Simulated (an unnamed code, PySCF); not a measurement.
PySCF was given this input:
```python
from pyscf import gto, scf, dft

mol = gto.Mole()
mol.atom = '''
    C    -0.000000   -0.000000   -0.717861
    C     0.000000    0.000000    0.455716
    H     0.000000    0.000000    1.572867
'''
mol.basis = 'sto-3g'
mol.charge = 1
mol.spin = 0
mol.verbose = 4
mol.build()

mf = dft.RKS(mol)
mf.xc = 'wb97x'
mf.grids.atom_grid = (99, 590)
mf.grids.prune = None
mf.kernel()
```

Give the equivalent unnamed-code input.

One answer among several that fit: 
Unnamed-code input:
```yaml
crystal:
  periodic: [false, false, false]
  atoms:
    - {symbol: C, position_ang: [-0.00000000, -0.00000000, -0.71786075]}
    - {symbol: C, position_ang: [0.00000000, 0.00000000, 0.45571621]}
    - {symbol: H, position_ang: [0.00000000, 0.00000000, 1.57286727]}
basis:
  gaussian:
    orbitals: STO-3G
hamiltonian:
  xc: {name: wB97X}
total_charge: 1
accuracy: high
```

Both were run: PySCF gave -75.131873 Eh and the unnamed code -75.132144 Eh, 0.270 mEh apart.
